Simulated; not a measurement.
System: SiCl, charge 0, doublet. SiCl (SMILES Cl[Si], doublet).
B3LYP-D3(BJ)/def2-TZVP minimum from the program:
```xyz
2

Si     0.0000     0.0000    -1.1428
Cl     0.0000     0.0000     0.9411
```
Charge 0, spin multiplicity 2.

Atomisation energy term by term, kcal/mol (programs: the program). Open shells are spin-unrestricted; no spin-orbit coupling. Correlated methods leave the cores frozen. Rows without X2C or -DK are non-relativistic. CBS(X,Y): correlation extrapolated as X^-3, Hartree-Fock from the larger set (Q,5: extrapolated as (X+1)exp(-9√X)). A bracket is a step between two methods taken in the basis named. '+ core + X2C': CCSD(T) terms for core correlation (cc-pwCVTZ, 1s frozen past Ne) and scalar relativity (cc-pVTZ-DK).

```tsv
term	basis	kcal/mol
Hartree-Fock	CBS(cc-pV(Q+d)Z,cc-pV(5+d)Z)	71.25
CCSD correlation	CBS(cc-pV(Q+d)Z,cc-pV(5+d)Z)	27.76
(T)	CBS(cc-pV(Q+d)Z,cc-pV(5+d)Z)	3.76
CCSDT(Q) - CCSD(T)	cc-pV(Q+d)Z	0.10
CCSDTQ - CCSDT(Q)	cc-pV(D+d)Z	-0.04
core correlation	cc-pwCVTZ	0.35
scalar relativity	X2C, cc-pVTZ-DK	-0.21
minus zero-point energy	B3LYP-D3(BJ)/def2-TZVP, harmonic	-0.73
sum: D0		102.3
```

The step beyond CCSD(T) by other levels: CCSDTQ in cc-pV(D+d)Z 0.29; CCSDT(Q) in cc-pV(D+d)Z 0.32; CCSDT(Q) in cc-pV(T+d)Z 0.13 kcal/mol.
